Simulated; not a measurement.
Harmonic frequencies (cm⁻¹) at PBE0-D4/def2-TZVP from the program: 126, 173, 230, 323, 364, 628, 636, 652, 749, 924, 933, 951, 968, 971, 1016, 1063, 1244, 1399, 1440, 1469, 1485, 1688, 2209, 2211, 2231, 3033, 3093, 3117, 3123, 3213.

Problem. Which molecule is it?
A. `C=C(C)[SiH3]`
B. `CC1C[SiH2]1`
C. `CC[Si]C`
D. `[SiH3]C1CC1`

Solution. A.

Wall times of runs on species here: PBE0-D4/def2-TZVP vibrational analysis (4 runs), 2.3 to 3.8 min each. They ran on 2 threads of various AMD EPYC, Arm Neoverse and Intel Xeon processors (where recorded). Some shared hosts; development build.
